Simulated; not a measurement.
Coulomb parameter of the 6d shell of the bohrium ion Bh2+ in the model configuration [Rn] 5f14 6d4 7s1, as a second difference U = [E(n + 0.25) + E(n - 0.25) - 2 E(n)] / (0.25)^2 with all orbitals relaxed. "Bare": the charge of the atom changes with n. "Screened": the 7s shell takes up the change at fixed total charge, which measures U(6d,6d) + U(7s,7s) - 2 U(6d,7s). All-electron calculation, scalar-relativistic Kohn-Sham, PBE, spin-unpolarised, spherical densities, point nucleus. Program: a radial shooting solver on a logarithmic mesh with Libxc functionals.

case                      configuration  E - E(n) (eV)
start                 [Rn] 5f14 6d4 7s1          0.000
bare +0.25         [Rn] 5f14 6d4.25 7s1         -5.077
bare -0.25         [Rn] 5f14 6d3.75 7s1          5.714
screened +0.25  [Rn] 5f14 6d4.25 7s0.75          0.343
screened -0.25  [Rn] 5f14 6d3.75 7s1.25         -0.318

U(bare) = 10.185 eV, U(screened by 7s) = 0.406 eV, against the Slater integral F0(6d,6d) = 12.494 eV with frozen orbitals.

Run times: 5 timed runs behind this took 0.35 to 0.36 s of wall time each (median 0.35 s), on one thread (processor not recorded).
